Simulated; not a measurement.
The rubidium ion Rb3+, 34 electrons, occupied as [Ar] 3d9 4s2 4p4 5s1 (not the ground configuration). Method: Dirac Kohn-Sham, B86b exchange with PBE correlation, spin-unpolarised, spherical densities, finite nucleus; open shells are shared between the two j in proportion to 2j + 1; Fermi nuclear charge, rms radius 4.2036 fm; computed with a radial shooting solver on a logarithmic mesh with Libxc functionals.

Radial electron density D(r) = 4 pi r^2 rho(r):

```
   r/bohr * D(r) (the largest magnitude, 54.2, reaches the edge; | marks zero)
 0.006396 |            *
 0.008462 |                  *
   0.0112 |                          *
  0.01481 |                                  *
   0.0196 |                                          *
  0.02614 |                                              *
  0.03459 |                                             *
  0.04577 |                                        *
  0.06056 |                                      *
  0.08013 |                                            *
   0.1069 |                                                     *
   0.1414 |                                                      *
   0.1871 |                                          *
   0.2475 |                               *
   0.3302 |                                  *
   0.4369 |                                      *
    0.578 |                          *
   0.7648 |            *
    1.012 |      *
     1.35 |     *
    1.786 |  *
    2.363 |*
    3.126 |*
    4.137 *
    5.517 *
      7.3 *
```

D(r) has 3 maxima, at r = 0.0283, 0.125, 0.410 bohr, and minima at 0.0582, 0.264 bohr, inside which lie 2.07, 11.04 electrons.

Run time: the run behind this needed 0.1 s (wall time) on one thread (processor not recorded).
